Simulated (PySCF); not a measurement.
C7H16Si2.
Numbering: `[CH2:1]1[CH2:2][CH2:3][CH:4]([SiH:5]2[CH2:6][SiH2:7][CH2:8]2)[CH2:9]1` (hydrogens: H10, H11 on C1; H12, H13 on C2; H14, H15 on C3; H16 on C4; H17 on Si5; H18, H19 on C6; H20, H21 on Si7; H22, H23 on C8; H24, H25 on C9)

A linear-response calculation (PySCF, def2-SVPD basis, gas phase, vertical, core orbitals frozen in the response) gave these numbers; the functional is withheld.

Orbital energies (eV): HOMO-3 -8.39, HOMO-2 -8.02, HOMO-1 -7.99, HOMO -7.17, LUMO 0.03, LUMO+1 0.27, LUMO+2 0.45.

| state | E (eV) | f | main configurations (H = HOMO, L = LUMO) |
| --- | --- | --- | --- |
| S1 | 6.16 | 0.0013 | H→L (98%) |
| S2 | 6.59 | 0.0027 | H→L+1 (48%), H→L+2 (44%) |
| S3 | 6.63 | 0.0006 | H→L+2 (51%), H→L+1 (44%) |
| S4 | 6.99 | 0.031 | H→L+3 (87%) |
| S5 | 7.16 | 0.0019 | H-2→L (92%) |
| S6 | 7.25 | 0.109 | H-1→L (79%), H→L+4 (12%) |

Triplets, Tamm–Dancoff:

```csv
state,E (eV),λ (nm),"main configurations (H = HOMO, L = LUMO)"
T1,5.99,207.1,H→L (96%)
T2,6.31,196.6,H→L+2 (83%)
T3,6.45,192.3,"H→L+1 (76%), H→L+3 (9%)"
T4,6.68,185.6,H-1→L (84%)
```

Vertical ionisation energy by ΔSCF with the same functional: 8.96 eV. Mean static polarisability: 131.5 au.

Question: Name the functional.
A. PBE
B. CAM-B3LYP
C. HF
D. B3LYP

Answer: D. B3LYP is a global hybrid with 20% exact exchange. In this run −ε(HOMO) = 7.16 eV differs from the ΔSCF value by -1.80 eV, and S1 differs from the orbital gap of 7.19 eV by -1.04 eV. The ratio −ε(HOMO)/IP is 0.80. Small neutral molecules mostly give 0.67 to 0.83 with B3LYP, 0.5 to 0.7 with PBE, 0.85 to 0.93 with CAM-B3LYP; with Hartree–Fock the ratio is 1 or more (Koopmans' value less the relaxation energy is the ΔSCF value).

Computed, not measured: TDDFT B3LYP/def2-SVPD, vertical, gas phase, core orbitals frozen in the response (PySCF). Geometry: PBE0-D3(BJ)/def2-SVP, one conformer, isolated molecule.

Time: 13 min; peak memory 1.4 GiB. Hardware: one thread, Arm Neoverse V1 (aarch64), no GPU, shared host with 32 logical CPUs at a one-minute load of 25.

Without π bonds the low states are Rydberg-like; a valence basis with one diffuse set may place them up to an eV too high.
